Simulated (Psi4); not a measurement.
H12Si6, charge -1, doublet, geometry from GFN2-xTB (a state made from the parent by changing its charge; the spin is typed, not shown lowest) (a gas-phase anion, which may not be bound at this level). Base run: R2SCAN/STO-3G run with Psi4.

Psi4 was given this input:
```
memory 2 GB

molecule {
-1 2
Si   -1.21516116    1.23999611   -1.17463270
Si    0.80403189    2.05772008   -0.41715367
Si    2.42861176    0.44259627   -0.09946229
Si    1.19177985   -1.27043164    0.94405368
Si   -0.94227592   -2.20582581    0.59193570
Si   -2.21677236   -0.31565020    0.20243921
H    -0.96905528    0.58538924   -2.48224425
H    -2.14530204    2.31007172   -1.61054456
H     1.17894412    3.24545570   -1.21981534
H     0.50759624    2.72598231    0.87598887
H     2.69753108   -0.10575439   -1.46998374
H     3.72278021    1.23129048   -0.01133908
H     2.13564072   -2.38179458    1.28870443
H     1.00489235   -0.67368819    2.31873475
H    -1.93303297   -3.21234037    1.14871674
H    -0.81702648   -2.86705429   -0.74911782
H    -2.46905424    0.38730253    1.48652544
H    -3.61691061   -0.52252732   -0.23614437
}

set {
  basis sto-3g
  reference uks
}

energy('r2scan')
print_variables()
```

Variants of this job, named by their change:

```
change                         ΔE vs base (eV)  <S^2>  SCF cycles                outcome
-----------------------------  ---------------  -----  ----------  ---------------------
base                                      0.00  0.755           8              converged
charge = -1; multiplicity = 6            16.22  8.761          12              converged
charge = 0; multiplicity = 3              1.43  2.006          11              converged
charge = -2; multiplicity = 1             9.80  0.000           9              converged
charge = -1; multiplicity = 4             7.89  3.760          12              converged
charge = 1; multiplicity = 2                 -      -           -  cut at the time limit
charge = 0; multiplicity = 1             -3.23  0.000           8              converged
```

Open shells are given as the SCF converged; they aren't shown to be the lowest states, and a large step between rows can be another state.

All states are at the same geometry, so the differences are vertical. Another spin state of an ion may lie lower. Anions depend strongly on diffuse functions, and one that lies above the neutral species isn't bound at this level. A row whose <S^2> is well above S(S+1) is a mixture of spin states.
